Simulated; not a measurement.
A set of 12 reactions (ligand exchange), with CCSD(T)/CBS values in kJ/mol:

```
                                                                                   reaction      ΔE
                                   `C[SiH](F)[O][AlH2]` + HCl → `[AlH2][Cl]` + `C[SiH](O)F`    -1.8
`C=C[SiH](Cl)/C=C\[SiH](Cl)Cl` + `C=C[SiH2]S` → `C=C[SiH2]S[SiH](Cl)Cl` + `C=C[SiH](Cl)C=C`   -71.2
                                    `C=C(C)[SiH2]F` + `O[SiH3]` → `F[SiH2]O[SiH3]` + `C=CC`  -128.5
                             `C[SiH](C)[SiH2]F` + `O[SiH3]` → `F[SiH2]O[SiH3]` + `C[SiH2]C`  -141.9
                                        `BN([SiH3])CC` + `CB(N)N` → `BNB(C)N` + `CCN[SiH3]`    14.3
                                      `FC(F)[SiH3]` + `CC(=N)O` → `C/C(O)=N\[SiH3]` + `FCF`   -78.6
                          `BN([SiH3])CC` + `O[Si]1(Cl)CO1` → `[SiH3]O[Si]1(Cl)CO1` + `BNCC`   -67.9
                 `[F][GeH2][O]C(F)(F)F` + `[OH][GeH3]` → `[F][GeH2][O][GeH3]` + `OC(F)(F)F`   -15.8
                                                      `F/C=N/P` + `CNC` → `CN(C)P` + `N=CF`   -14.3
                                      `O[SiH2]O[SiH2]F` + `NBO` → `OBN[SiH2]O` + `O[SiH2]F`    71.7
                                                `OC(S)[SiH2]F` + `BO` → `BO[SiH2]F` + `OCS`   -99.8
                     `N[SiH2]C[SiH](N)F` + `[OH][SbH2]` → `N[SiH](F)[O][SbH2]` + `C[SiH2]N`  -111.1
```

Computed with an electronic-structure code on PBE0-D4/def2-TZVP structures; ΔE is electronic, products minus reactants. CCSD(T)/CBS is the MP2 limit (def2-TZVPP, def2-QZVPP) plus CCSD(T) − MP2 in def2-TZVPP, frozen cores. This one scheme is used for every species. Double bonds are as drawn, so ΔE can hold a change between cis and trans. DFT in def2-TZVPP. B3LYP here is the variant with VWN-RPA as its local correlation; programs differ in this. Elements past krypton have def2 core potentials. For Ge, Sb outer-core shells are correlated without core-valence functions, which leaves a few kJ/mol of doubt a bond. Scalar relativity is left out up to krypton. Each species was taken in one conformer, which may not be the lowest.

(1) Give the mean, mean absolute and largest difference (level minus CCSD(T)/CBS, kJ/mol) for: PBE-D4, B3LYP-D4, ωB97X-V, ωB97M-V, B2PLYP, r2SCAN, B3LYP, HF/def2-TZVPP, SCS-MP2/def2-TZVPP, CCSD/def2-TZVPP, HF/def2-QZVPP, SCS-MP2/def2-QZVPP, HF/CBS(def2), MP2/CBS(def2). (Best estimate.)

The largest T1 diagnostic in the set is 0.014, for `F/C=N/P` (customary mark 0.02).

CCSD(T)/CBS is a level of theory with its own doubt, and the functionals carry their triple-zeta basis error, so these figures describe this set and don't rank the functionals.

Results:

(1) The calculation gave: 
| level | mean | mean absolute | largest |
| --- | --- | --- | --- |
| PBE-D4 | 7.3 | 9.7 | 29.1 |
| B3LYP-D4 | 0.9 | 2.5 | -5.0 |
| ωB97X-V | 1.3 | 2.2 | 4.3 |
| ωB97M-V | 1.0 | 1.9 | 4.2 |
| B2PLYP | -1.4 | 3.4 | -5.9 |
| r2SCAN | 1.0 | 2.7 | 5.6 |
| B3LYP | -0.8 | 4.5 | -10.4 |
| HF/def2-TZVPP | -10.8 | 14.8 | -29.6 |
| SCS-MP2/def2-TZVPP | -2.2 | 3.7 | -11.1 |
| CCSD/def2-TZVPP | -1.0 | 2.9 | -5.1 |
| HF/def2-QZVPP | -11.5 | 16.0 | -32.2 |
| SCS-MP2/def2-QZVPP | -2.7 | 3.9 | -11.4 |
| HF/CBS(def2) | -11.5 | 16.2 | -32.6 |
| MP2/CBS(def2) | -1.7 | 2.5 | -8.1 |

Wall-clock times of runs on species here (2 to 16 atoms): PBE-D4/def2-TZVPP single point (45 runs), 0.25 to 17 s each on 2 to 4 threads, plus one NVIDIA H100 GPU for 4 of the runs; B3LYP-D4/def2-TZVPP single point (45 runs), 0.25 to 31 s each on 2 to 4 threads, plus one NVIDIA H100 GPU for 4 of the runs; wB97X-V/def2-TZVPP single point (45 runs), 0.6 to 22 s each on 2 to 4 threads, plus one NVIDIA H100 GPU for 4 of the runs; CCSD(T)/def2-QZVPP single point (7 runs), 0.95 s to 5.7 min each on 2 to 4 threads, plus one NVIDIA H100 GPU for one of the runs; PBE0-D4/def2-TZVP relaxation (45 runs), 0.65 s to 2.1 min each on 2 to 4 threads, plus one NVIDIA H100 GPU for 5 of the runs; PBE0-D4/def2-TZVP vibrational analysis (35 runs), 1.5 s to 7.2 min each on 2 to 4 threads, plus one NVIDIA H100 GPU for one of the runs. They ran on various AMD EPYC, Arm Neoverse and Intel Xeon processors (where recorded). Some hosts and some GPUs were shared, and the program was a development build.
